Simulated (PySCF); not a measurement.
Job file and geometry (Å, from GFN2-xTB) of an NMR shielding run on `CC(=O)/C=C/[Si@H]1OCCS1`, C6H10O2SSi, PySCF, GIAO PBE0/pcSseg-1 NMR shielding, non-relativistic, gas phase; density fitting, a coarse starting grid and PySCF grid level 2 are the driver's defaults:

```
$ OMP_NUM_THREADS=1 python probes_run.py task.json out

{"job": {"kind": "nmr", "xc": "PBE0", "basis": "pcSseg-1"}, "charge": 0, "multiplicity": 1}
C      3.490598     0.895273     0.727546
C      2.875605    -0.126203    -0.195444
O      3.518075    -0.756261    -1.003051
C      1.412758    -0.293434    -0.029388
C      0.702761    -1.090593    -0.829067
Si    -1.146827    -1.364489    -0.731621
O     -1.705577    -0.663626     0.630455
C     -2.868654     0.110023     0.526740
C     -2.852790     0.907735    -0.768756
S     -2.308862    -0.191779    -2.120821
H      3.318235     0.599667     1.760697
H      3.017850     1.862707     0.568560
H      4.558534     0.975935     0.544349
H      0.943135     0.258955     0.772032
H      1.243329    -1.612978    -1.607486
H     -1.571076    -2.751488    -0.844181
H     -2.905314     0.778775     1.391767
H     -3.743403    -0.549470     0.549223
H     -2.144273     1.733813    -0.710940
H     -3.839251     1.288117    -1.020309
```

**Question.** Write the output of this run.

**Answer.** 
```
coarse grid: 18136 points
cycle   1  E = -1071.7818377805  dE =  1.533e+00  |g| = 1.000e+00  |ddm| = 4.187e+00
cycle   2  E = -1071.3055664364  dE =  4.763e-01  |g| = 1.864e+00  |ddm| = 3.134e+00
cycle   3  E = -1071.9647178436  dE = -6.592e-01  |g| = 2.520e-01  |ddm| = 2.455e+00
cycle   4  E = -1071.9770079651  dE = -1.229e-02  |g| = 9.653e-02  |ddm| = 2.883e-01
cycle   5  E = -1071.9784660155  dE = -1.458e-03  |g| = 3.440e-02  |ddm| = 1.014e-01
cycle   6  E = -1071.9787066052  dE = -2.406e-04  |g| = 6.049e-03  |ddm| = 3.461e-02
cycle   7  E = -1071.9787132469  dE = -6.642e-06  |g| = 2.340e-03  |ddm| = 6.662e-03
final grid: 167056 points
cycle   8  E = -1072.0618602548  dE = -1.419e-05  |g| = 1.636e-02  |ddm| = 3.275e-02
cycle   9  E = -1072.0617409733  dE =  1.193e-04  |g| = 2.964e-02  |ddm| = 3.819e-02
cycle  10  E = -1072.0619120731  dE = -1.711e-04  |g| = 3.408e-03  |ddm| = 2.729e-02
cycle  11  E = -1072.0619142832  dE = -2.210e-06  |g| = 4.721e-04  |ddm| = 3.151e-03
cycle  12  E = -1072.0619143228  dE = -3.956e-08  |g| = 1.976e-04  |ddm| = 5.098e-04
cycle  13  E = -1072.0619143313  dE = -8.525e-09  |g| = 5.668e-05  |ddm| = 2.342e-04
cycle  14  E = -1072.0619143321  dE = -8.040e-10  |g| = 1.936e-05  |ddm| = 7.351e-05
converged SCF energy = -1072.0619143321

GIAO shielding tensors (ppm)
atom      isotropic    diamagn.    paramagn.     s11        s22        s33       span
  0 C      152.864     251.517     -98.654    134.129    135.672    188.790     54.661
  1 C      -10.967     247.905    -258.873   -102.460    -33.671    103.230    205.690
  2 O     -314.591     397.503    -712.094   -913.838   -403.840    373.906   1287.743
  3 C       40.337     259.601    -219.263    -72.985     48.940    145.057    218.042
  4 C       38.615     264.031    -225.416    -67.023      8.637    174.230    241.253
  5 Si     340.410     881.080    -540.670    302.048    331.235    387.946     85.899
  6 O      290.770     400.349    -109.578    238.910    274.680    358.722    119.812
  7 C      116.157     238.964    -122.807     79.658    115.063    153.749     74.090
  8 C      150.508     253.684    -103.176    120.241    163.181    168.101     47.859
  9 S      651.900    1058.380    -406.480    532.728    592.197    830.777    298.049
 10 H       29.378      29.151       0.227     26.234     29.229     32.672      6.439
 11 H       29.380      30.253      -0.873     26.247     29.559     32.334      6.088
 12 H       29.591      26.045       3.546     26.123     27.956     34.694      8.572
 13 H       24.942      37.677     -12.735     19.785     22.786     32.254     12.470
 14 H       24.497      32.688      -8.190     21.997     23.962     27.532      5.535
 15 H       25.939      28.837      -2.898     22.186     23.033     32.599     10.414
 16 H       27.196      28.518      -1.322     22.096     26.064     33.428     11.331
 17 H       27.946      27.376       0.570     22.428     25.963     35.448     13.020
 18 H       28.659      33.289      -4.630     23.229     26.028     36.720     13.492
 19 H       28.962      28.760       0.202     23.100     26.519     37.268     14.168
```

**Question.** Turn these shieldings into chemical shifts. Chemical shifts δ = σref − σ; $^{13}$C (σref 186.93), $^{29}$Si (σref 349.16), $^{1}$H (σref 31.72) against TMS; $^{17}$O (σref 336.08) against H2O; $^{33}$S (σref 503.73) against CS2, all at this level.

**Answer.** Averaging equivalent atoms: C 1: 197.9; C 4: 148.3; C 3: 146.6; C 7: 70.8; C 8: 36.4; C 0: 34.1; O 2: 650.7; O 6: 45.3; Si 5: 8.7; S 9: -148; H 14: 7.22; H 13: 6.78; H 15: 5.78; H 16: 4.52; H 17: 3.77; H 18: 3.06; H 19: 2.75; H 10/11/12: 2.27 ppm. Unscaled 17O shifts of doubly bonded oxygen tend to come out too high, by tens of ppm or more. Experimental scales use liquid or dissolved standards, which lie at an offset from isolated H2O (liquid H2O: subtract about 36 ppm).

Size and cost of the density-fitted run: 234 basis functions, 110 s wall time on 1 thread of an Arm Neoverse N1, shared host; peak memory 1.1 GiB.
